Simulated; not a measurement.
The numbers below are computed, except where a source is named.
Rh+, 44 electrons, occupied as [Kr] 4d8.

Level of theory: scalar-relativistic Kohn-Sham, MS2 meta-GGA, spin-polarised, spherical densities, finite nucleus; open shells are filled with parallel spins first (spin-orbit coupling, left out, can overturn this in heavy ions); meta-GGA in the generalised Kohn-Sham scheme; Fermi nuclear charge, rms radius 4.4945 fm (a radial shooting solver on a logarithmic mesh with Libxc functionals).

Energy parts (hartree):
| part | energy |
|---|---|
| total | -4783.72898 |
| kinetic | 4954.33656 |
| electron-nucleus | -11534.72776 |
| Hartree | 1934.89515 |
| exchange-correlation | -138.23293 |

Orbitals (lengths in bohr, moments of r in powers of bohr; r(max) is where P^2 peaks; r(90%) holds 90 % of the orbital's charge):
orbital,occ.,eigenvalue (hartree),r(90%),<r^2>,<r^4>,r(max)
1s up,1,-847.9444,0.0585,0.001437,5.361e-06,0.02117
1s down,1,-847.9441,0.0585,0.001437,5.361e-06,0.02117
2s up,1,-123.4121,0.219,0.02368,0.0009657,0.1196
2s down,1,-123.4043,0.219,0.02368,0.0009655,0.1196
2p up,3,-110.4574,0.201,0.01869,0.0006949,0.09584
2p down,3,-110.4505,0.201,0.01869,0.0006947,0.09584
3s up,1,-22.44815,0.574,0.1735,0.04628,0.3507
3s down,1,-22.44616,0.574,0.1735,0.04624,0.3507
3p up,3,-18.15373,0.587,0.1766,0.05041,0.3445
3p down,3,-18.14911,0.587,0.1766,0.05034,0.3445
3d up,5,-11.35539,0.588,0.1641,0.05110,0.2920
3d down,5,-11.34452,0.588,0.1640,0.05098,0.2921
4s up,1,-3.40089,1.43,1.097,1.809,0.8849
4s down,1,-3.34430,1.43,1.093,1.798,0.8831
4p up,3,-2.19946,1.60,1.345,2.863,0.9487
4p down,3,-2.13957,1.60,1.343,2.863,0.9462
4d up,5,-0.52110,2.46,2.855,16.88,1.142
4d down,3,-0.46495,2.54,2.999,19.33,1.140

The highest occupied level is 4d down at -12.652 eV. For comparison, the ionisation energy in NIST's Atomic Spectra Database is 18.080 eV (semi-empirical). In exact Kohn-Sham theory the highest level is minus the ionisation energy, but local and semilocal functionals leave it too shallow, through self-interaction and a potential that decays too fast; potentials with the right tail come closer. Summed over all electrons, <r^2> = 36.73 bohr^2, which gives a Langevin (diamagnetic) susceptibility term of -29.1 x 10^-6 cm^3/mol. The spin density at the nucleus is -1.860 e/bohr^3 (1s -0.077, 2s -0.861, 3s 0.457, 4s -1.379). Spin moment in Bohr magnetons: 2. The electron density at the nucleus is 1.238e+05 e/bohr^3 (large components only). The density falls to 0.001 e/bohr^3 at r = 3.73 bohr.

The calculation behind this needed 0.21 s of wall time on one thread (processor not recorded).
